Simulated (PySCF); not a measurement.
## State search for AtC

Unrestricted PBE0; basis At def2-SVP with ECP60, C def2-SVP; scalar-relativistic core potentials; PySCF 2.14. Outer shells of the fragments: At 5d10 6s2 6p5; C 2s2 2p2.

Followed along the bond (rough minima from three points):

```json
{"2Ms+1": "2", "unpaired": "π ↑", "⟨S²⟩ at the start": "0.76", "R at minimum (Å)": "2.15", "Te (eV)": "0.00"}
{"2Ms+1": "4", "unpaired": "σ ↑, π ↑↑", "⟨S²⟩ at the start": "3.75", "R at minimum (Å)": "2.15", "Te (eV)": "1.39"}
```

Solutions found at the starting distance of 2.135 Å, counted from the lowest of them; the search is not exhaustive and high or unbound solutions are not listed, so other states can lie among these:

| 2Ms+1 | unpaired | term | E (eV) | ⟨S²⟩ | ⟨Lz²⟩ | μ (D) |
| --- | --- | --- | --- | --- | --- | --- |
| 2 | π ↑ | ²Π | 0.00 | 0.76 | 1.01 | -2.06 |
| 4 | σ ↑, π ↑↑ | ⁴Σ⁻ | 1.39 | 3.75 | 0.00 | -1.53 |
| 2 | σ ↑, π ↑↓ | mixed | 2.44 | 1.76 | 2.01 | -2.12 |
| 2 | σ ↓, π ↑↑ | mixed | 2.50 | 1.78 | 0.00 | -2.32 |
| 4 | π ↑↑↑ | ⁴Π | 2.77 | 3.76 | 1.00 | -4.18 |
| 2 | π ↑↑↓ | mixed | 3.22 | 1.76 | 3.01 | -4.15 |
| 2 | σ ↑ | mixed | 3.73 | 0.76 | 2.00 | -2.52 |
| 4 | σ ↑↑, π ↑ | ⁴Π | 4.58 | 3.80 | 1.01 | 0.19 |
| 4 | σ ↑, π ↑↑ | mixed | 5.38 | 3.76 | 2.01 | -2.00 |
| 4 | σ ↑, π ↑↑ | mixed | 5.66 | 3.76 | 2.01 | -1.74 |
| 2 | π ↑ | ²Π | 7.40 | 0.79 | 1.00 | -2.93 |

A term symbol is given only where ⟨S²⟩ and ⟨Lz²⟩ are close to those of a pure state; real π, δ and φ orbitals otherwise mix terms. A positive dipole means At(−)C(+).

These are scalar-relativistic numbers at best; spin–orbit coupling would shift them, the dissociation energy most. Counting both spins, an empty level lies below a filled one in some of these solutions, because spin and occupation are held.

Run time: the PySCF run behind this (2 atoms in its input) took 5.3 s of wall time on one thread of Arm Neoverse V1. The host was shared, so the time is rough.
